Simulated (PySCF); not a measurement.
Compound: C₄H₁₁ClSi₂.
Z-matrix (Å and degrees, GFN2-xTB geometry), rows numbered from 1:
```
C 
Si  1  1.8967
C   2  1.9247  1  113.71
Si  3  1.9135  2   91.73  1   109.48
C   4  1.9112  3  111.97  2  -106.70
Cl  5  1.7836  4  108.70  3   -71.50
C   4  1.9167  3   88.32  2     5.50
H   1  1.0854  2  111.03  3    72.48
H   1  1.0859  2  111.37  3   -47.64
H   1  1.0854  2  111.11  3  -167.80
H   2  1.4689  1  110.75  3  -130.99
H   3  1.0863  2  116.24  1   -10.42
H   3  1.0857  2  113.22  1  -134.25
H   4  1.4645  3  118.00  2   126.63
H   5  1.0870  4  112.92  3    46.58
H   5  1.0867  4  113.14  3   170.31
H   7  1.0853  2  113.32  1   134.48
H   7  1.0860  2  115.90  1    10.78
```

NICS is the negative of the GIAO shielding at a point without a nucleus: at the ring centre (0) and 1 Å above and below it (1); zz is the component along the ring normal. Level: GIAO PBE0/pcSseg-1 (PySCF, non-relativistic, gas phase) on the GFN2-xTB geometry, one conformer.

Ring bond lengths (Å), with Mayer bond orders in brackets: Si2–C3 1.925 (0.90), C3–Si4 1.913 (0.93), Si4–C7 1.917 (0.91), C7–Si2 1.924 (0.90).

Task: What do the NICS probes read (ppm)?

Result: 
```json
{"ring": "Si2–C3–Si4–C7", "type": "4-membered ring with 2 Si; formal bonds all single", "NICS(0)": "0.3", "NICS(1), two faces": "-1.3 / -0.9", "NICS(1)zz, two faces": "4.2 / 5.6", "rms pucker (Å)": "0.05", "centre to ring atoms, mean (Å)": "1.36"}
```

Task: What can be read from them?

Result: 
- Si2–C3–Si4–C7: mean NICS(1)zz 4.9 ppm, deshielded. Si2, C3, Si4, C7 have four or more neighbours; no verdict on aromaticity is drawn.

Task: What are the shieldings of the ring atoms and their hydrogens in the same run (means over atoms taken as equivalent)?

Result: 
```csv
atoms,environment,σ isotropic (ppm),"principal values of the symmetric part, first atom (ppm)"
Si2,SiH silicon,360.0,"318.1, 380.5, 381.5"
C3 (×2),sp3 carbon bound to silicon,184.7,"165.3, 191.7, 195.8"
Si4,SiH silicon,360.1,"334.5, 362.4, 383.5"
H11,Si–H hydrogen,26.62,"23.5, 24.5, 31.9"
H12 (×2),methylene hydrogen,31.42,"27.1, 29.2, 37.3"
H13 (×2),methylene hydrogen,30.99,"26.7, 28.1, 38.0"
H14,Si–H hydrogen,26.73,"23.1, 25.3, 31.8"
```

The PBE0/pcSseg-1 NMR shielding run behind this (18 atoms in its input) took 89 s on one thread of Intel Xeon at 2.5 GHz, with a peak memory of 0.99 GiB. The host was shared with other jobs, which can slow a run.
